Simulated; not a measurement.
The numbers below are computed, except where a source is named.
The holmium ion Ho4+, configuration [Xe] 4f9. Level of theory: scalar-relativistic Kohn-Sham, r2SCAN, spin-polarised, spherical densities, finite nucleus; open shells are filled with parallel spins first (spin-orbit coupling, left out, can overturn this in heavy ions); meta-GGA in the generalised Kohn-Sham scheme; Fermi nuclear charge, rms radius 5.2022 fm (a radial shooting solver on a logarithmic mesh with Libxc functionals).

Local quantities along the radius. ELF = 1/(1 + alpha^2) is the electron localisation function; alpha = (tau - tau_W)/tau_unif compares the Pauli kinetic energy density with that of the uniform gas (summed over spins); s = |grad rho|/(2 (3 pi^2)^(1/3) rho^(4/3)) is the reduced gradient; 4 pi r^2 rho is in e/bohr; -r V(r) is the screened charge that the Kohn-Sham potential of spin up presents (atomic units). tau is taken from the large components.

| r (bohr) | ELF | alpha | s | 4 pi r^2 rho | -r V(r) |
|---|---|---|---|---|---|
| 0.001717 | 0.999 | 0.02631 | 0.6733 | 11.65 | 66.39 |
| 0.002254 | 0.999 | 0.02899 | 0.6182 | 17.42 | 66.18 |
| 0.002982 | 0.999 | 0.03344 | 0.5814 | 25.74 | 65.90 |
| 0.003914 | 0.998 | 0.04046 | 0.5628 | 36.49 | 65.54 |
| 0.005179 | 0.997 | 0.05261 | 0.5602 | 50.16 | 65.06 |
| 0.006798 | 0.995 | 0.07359 | 0.5741 | 64.90 | 64.45 |
| 0.008995 | 0.987 | 0.1151 | 0.6061 | 79.03 | 63.65 |
| 0.01181 | 0.962 | 0.1996 | 0.6537 | 88.17 | 62.68 |
| 0.01562 | 0.864 | 0.3960 | 0.7079 | 89.69 | 61.42 |
| 0.0205 | 0.608 | 0.8034 | 0.7180 | 84.37 | 59.79 |
| 0.02713 | 0.354 | 1.351 | 0.5851 | 79.68 | 57.78 |
| 0.0359 | 0.378 | 1.284 | 0.3541 | 86.92 | 55.43 |
| 0.04712 | 0.612 | 0.7970 | 0.2816 | 106.3 | 52.80 |
| 0.06234 | 0.744 | 0.5865 | 0.3694 | 120.2 | 49.49 |
| 0.08183 | 0.619 | 0.7848 | 0.4821 | 110.0 | 45.74 |
| 0.1083 | 0.352 | 1.358 | 0.4076 | 91.81 | 41.36 |
| 0.1421 | 0.477 | 1.048 | 0.2158 | 97.90 | 36.94 |
| 0.188 | 0.729 | 0.6097 | 0.3200 | 106.6 | 32.13 |
| 0.2468 | 0.597 | 0.8209 | 0.5511 | 77.70 | 27.20 |
| 0.3266 | 0.233 | 1.815 | 0.3954 | 48.23 | 22.05 |
| 0.4286 | 0.575 | 0.8592 | 0.1685 | 54.65 | 17.85 |
| 0.5672 | 0.713 | 0.6341 | 0.3918 | 51.98 | 13.62 |
| 0.7444 | 0.473 | 1.056 | 0.6028 | 30.01 | 10.23 |
| 0.985 | 0.344 | 1.380 | 0.5409 | 16.24 | 7.835 |
| 1.303 | 0.602 | 0.8123 | 0.6059 | 10.59 | 6.337 |
| 1.711 | 0.641 | 0.7481 | 1.081 | 4.962 | 5.385 |
| 2.263 | 0.316 | 1.471 | 2.372 | 1.150 | 4.593 |
| 2.971 | 0.030 | 5.702 | 6.402 | 0.1196 | 4.252 |
| 3.931 | 0.000 | 50.91 | 24.66 | 0.003978 | 4.095 |

On this mesh the ELF has minima near r = 0.031, 0.11, 0.33, 0.86 bohr, which separate the shells, and maxima near 0.062 (0.74), 0.19 (0.73), 0.57 (0.71), 1.5 (0.67).

Time and hardware: the calculation behind this took 0.21 s of wall time on one thread of Arm Neoverse V2. The host was shared with other jobs, which can slow a run.
